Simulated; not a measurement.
All-electron atom: Rn85+ in 1s1 (the NIST ground configuration).

Calculated with a radial shooting solver on a logarithmic mesh with Libxc functionals: scalar-relativistic Kohn-Sham, SCAN, spin-unpolarised, spherical densities, finite nucleus; meta-GGA in the generalised Kohn-Sham scheme; Fermi nuclear charge, rms radius 5.6915 fm; without spin polarisation the odd electron is poorly described.

Energy parts (eV):
part                      energy
total                 -112890.47
kinetic                144491.10
electron-nucleus      -257557.40
Hartree                   873.09
exchange-correlation     -697.26

Orbitals (lengths in bohr, moments of r in powers of bohr):
| orbital | occ. | eigenvalue (eV) | <r^4> |
|---|---|---|---|
| 1s | 1 | -112255.3 | 2.655e-07 |

The highest occupied level is 1s at -112255 eV. Summed over all electrons, <r^2> = 0.0003088 bohr^2, which gives a Langevin (diamagnetic) susceptibility term of -0.000245 x 10^-6 cm^3/mol. The density falls to 0.001 e/bohr^3 at r = 0.11 bohr. For comparison, the ionisation energy in NIST's Atomic Spectra Database is 112842 eV (theoretical). In exact Kohn-Sham theory the highest level is minus the ionisation energy, but local and semilocal functionals leave it too shallow, through self-interaction and a potential that decays too fast; potentials with the right tail come closer. The electron density at the nucleus is 1.744e+06 e/bohr^3 (large components only).

Beside tabulated values, note that scalar-relativistic runs lack spin-orbit coupling.

Cost: the calculation behind this took 0.02 s on one thread (processor not recorded).
